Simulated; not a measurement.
`S[CH2][ZnH]` + CH₃OH → `C[O][ZnH]` + CH₃SH  (ligand exchange at a Zn–C bond)

Computed with an electronic-structure code on PBE0-D4/def2-TZVP structures; ΔE is electronic, products minus reactants. CBS: MP2 limit from def2 TZ/QZ plus the TZ coupled-cluster correction, frozen cores. This one scheme is used for every species. DFT in def2-TZVPP. B3LYP here is the variant with VWN-RPA as its local correlation; programs differ in this. HSE06 is defined as in plane-wave codes. Scalar relativity is left out up to krypton. Each species was taken in one conformer, which may not be the lowest.

(1) Is it downhill or uphill in electronic energy at CCSD(T)/CBS, and by how much? (Estimate.)

(2) What do these levels give: r2SCAN-D4, B3LYP-D4, r2SCAN0-D4, HSE06-D4, BHLYP-D4, CCSD/def2-SVP? (Estimate.)

(3) What do rigid-rotor, harmonic-oscillator terms from PBE0-D4/def2-TZVP frequencies (298.15 K, 1 bar) make of the CCSD(T)/CBS value? (Best estimate.)

Largest T1 diagnostic among the species: 0.017.

## Answers

(1) The calculation gave: Downhill: ΔE = -59.0 kJ/mol.

(2) Computed: r2SCAN-D4 -61.8, B3LYP-D4 -62.8, r2SCAN0-D4 -59.4, HSE06-D4 -54.0, BHLYP-D4 -64.0, CCSD/def2-SVP -71.7 kJ/mol.

(3) The program gave: ΔZPE = +0.4 kJ/mol, ΔH = -58.7 kJ/mol, ΔS = 4 J/(mol·K), ΔG = -59.9 kJ/mol.

At CCSD(T), def2-SVP lies −11.1 kJ/mol from the extrapolated value and def2-TZVPP −0.8 kJ/mol. In def2-TZVPP, CCSD(T) changes the Hartree–Fock value by +13.1 kJ/mol (the triples alone add +1.9 kJ/mol) and MP2 by +13.8 kJ/mol. Leaving LDA and LC-ωPBE aside and taking each functional with its dispersion term where it has one, the values, not all of them listed here, spread over 12.3 kJ/mol, from CAM-B3LYP-D4 to HSE06-D4.

Wall times of runs on species here (6 to 7 atoms): CCSD(T)/def2-SVP single point (2 runs), 0.2 to 0.55 s each; CAM-B3LYP-D4/def2-TZVPP single point (4 runs), 0.45 to 4.4 s each; r2SCAN-D4/def2-TZVPP single point (4 runs), 0.65 to 7 s each; PBE0-D4/def2-TZVP vibrational analysis (4 runs), 7.5 s to 1.9 min each. They ran on 2 to 4 threads of various AMD EPYC, Arm Neoverse and Intel Xeon processors (where recorded). Some hosts were shared, so the times are rough. The program was a development build.
